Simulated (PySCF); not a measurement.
Isomers C3H12Si4:

A. SMILES [SiH3][Si@H]1CC=C[SiH2][SiH2]1
B. `InChI=1S/C3H12Si4/c1-3-6-7(2,4)5/h1H,6H2,2,4-5H3`
C. SMILES C#C[Si@@H](C)[SiH]([SiH3])[SiH3]

Spectrum 1. ¹H NMR (300 MHz, computed): δ 4.81 (m, 1H), 3.63 (d, 3H), 3.60 (d, 3H), 3.17 (m, 1H), 2.02 (d, 1H), 0.44 (d, 3H). ¹³C{¹H} NMR (computed): δ 106.1 (CH), 89.1 (C), -1.3 (CH3).

Spectrum 2. ¹H NMR (300 MHz, computed): δ 4.44 (d, 2H), 3.56 (s, 6H), 1.98 (t, 1H), 0.44 (s, 3H). ¹³C{¹H} NMR (computed): δ 106.6 (CH), 83.9 (C), -6.4 (CH3).

Spectrum 3. ¹H NMR (300 MHz, computed): δ 7.24 (m, 1H), 5.95 (m, 1H), 4.26 (m, 1H), 4.24 (m, 1H), 4.15 (m, 1H), 3.46 (d, 3H), 3.45 (m, 1H), 3.20 (m, 1H), 2.21 (m, 1H), 1.53 (m, 1H). ¹³C{¹H} NMR (computed): δ 159.5 (CH), 123.1 (CH), 18.6 (CH2).

[PySCF: structure optimised with GFN2-xTB; GIAO PBE0/pcSseg-1 shieldings; a single conformation; relativity neglected; gas phase; fast rotation and ring inversion assumed for equivalent nuclei]

Shifts are taken against calculated references (same method and geometry level): TMS for ¹H (31.72 ppm), ¹³C (186.93 ppm). Where no couplings were computed, multiplicities follow the n + 1 count of equivalent neighbours, and m marks all less simple cases (inequivalent or close neighbours, rings, F or P nearby). Shifts are as computed. Against solution values, carbons near 30 ppm lie about +3 ppm off and those near 130 ppm about +5 ppm. Of 1211 compounds with measured shifts, 218 miss one by over three times the rms of a fit or turn the order of signals round; such compounds aren't used in these exercises.

Match each spectrum to its structure.

## Answers

1–C, 2–B, 3–A.

- Spectrum 1 (C): 3 ¹³C signals; δC 89.1 is an alkyne carbon; δC -1.3 is a methyl carbon bonded to Si.
- Spectrum 2 (B): 3 ¹³C signals; δC 83.9 is an alkyne carbon; δC -6.4 is a methyl carbon bonded to Si.
- Spectrum 3 (A): 3 ¹³C signals; δC 159.5 is an alkene CH; δC 123.1 is an alkene CH.

Time and hardware: 3 timed runs behind this (PBE0/pcSseg-1 NMR shielding; inputs of 19 atoms) took 47 to 59 s of wall time each, on one thread of Arm Neoverse V1. The hosts were shared with other jobs.
